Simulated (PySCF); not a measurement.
PySCF was given this input:
```python
from pyscf import gto, scf

mol = gto.Mole()
mol.atom = '''
    Si    1.620635   -0.159018    0.004279
    Ge   -0.751072    0.073307   -0.002289
    H     2.585569    0.944873   -0.030139
    H     2.367875   -1.420797    0.050081
    H    -1.255511   -0.390406    1.323593
    H    -1.060699    1.518345   -0.222527
    H    -1.291831   -0.771600   -1.107655
'''
mol.basis = '6-311g**'
mol.charge = 1
mol.spin = 0
mol.verbose = 4
mol.build()

mf = scf.RHF(mol)
mf = mf.density_fit(auxbasis='def2-universal-jkfit')
mf.kernel()
```

**Question.** What does this run give for the HOMO energy, number of basis functions, Mulliken (on the basis functions themselves) charges in atom order, total energy, HOMO-LUMO gap, nuclear repulsion energy?

**Answer.** 
```
Quantity                                                                                                                           Value
------------------------------------------------------------------  --------------------------------------------------------------------
HOMO energy                                                                                                                    -17.59 eV
number of basis functions                                                                                                            100
Mulliken (on the basis functions themselves) charges in atom order  Si1 0.83, Ge2 0.29, H3 -0.04, H4 -0.04, H5 -0.01, H6 -0.02, H7 -0.02
total energy                                                                                                               -2366.8624 Eh
HOMO-LUMO gap                                                                                                                   11.50 eV
nuclear repulsion energy                                                                                                     162.0563 Eh
```
